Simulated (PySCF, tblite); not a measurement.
Isomers of C8H15P. Calculated harmonic vibrations of the isolated species, GFN2-xTB (tblite), most abundant isotopes, no scaling. Errors from tens to a few hundred cm⁻¹ against measured bands are possible. One conformer each.

Electronic energies: PBE0/pcSseg-1 single points on the GFN2-xTB geometries (PySCF, gas phase).

| SMILES | electronic energy, lowest = 0 (kcal/mol) |
| --- | --- |
| CC(C)/C=P\C1CCC1 | 34.3 |
| C=CCP(C=C)C(C)C | 33.5 |
| CCC1=C(C)CP(C)C1 | 0.0 |
| C#CCP(=C)(CC)CC | 80.1 |
| C#C[P@@](C)(=CC)C(C)C | 80.6 |

Problem. How do GFN2-xTB zero-point energies change the relative energies?

Solution. 
```
               SMILES  ZPE (kcal/mol)  of it from modes above 1550 cm⁻¹  electronic (kcal/mol)  with ZPE, lowest = 0 (kcal/mol)  lowest mode (cm⁻¹)  rings
     CCC1=C(C)CP(C)C1           130.0                              66.6                    0.0                              0.0                  55      1
      C=CCP(C=C)C(C)C           127.8                              69.6                   33.5                             31.3                  24      0
     CC(C)/C=P\C1CCC1           131.6                              64.5                   34.3                             35.9                  16      1
      C#CCP(=C)(CC)CC           125.4                              67.7                   80.1                             75.5                  45      0
C#C[P@@](C)(=CC)C(C)C           125.9                              67.8                   80.6                             76.5                   7      0
```

The zero-point energies span 6.2 kcal/mol, from `C#CCP(=C)(CC)CC` to `CC(C)/C=P\C1CCC1`. The order is unchanged.

Problem. And how do the electronic energies of GFN2-xTB itself compare?

Solution. `CCC1=C(C)CP(C)C1` 0.0; `C=CCP(C=C)C(C)C` 43.7; `CC(C)/C=P\C1CCC1` 27.4; `C#CCP(=C)(CC)CC` 79.8; `C#C[P@@](C)(=CC)C(C)C` 80.4 kcal/mol, lowest = 0. Against the energies above, taken from the same isomer `CCC1=C(C)CP(C)C1`, the largest difference is 10.2 kcal/mol.

Wall-clock times with 24 atoms in the input, where recorded: PBE0/pcSseg-1 NMR shielding in PySCF (5 runs), 52 s to 2.5 min each. They ran on one thread of Arm Neoverse V1 or Intel Xeon Platinum 8488C (where recorded). Each time covers all that its run computed. Some hosts were shared with other jobs, which can slow a run.
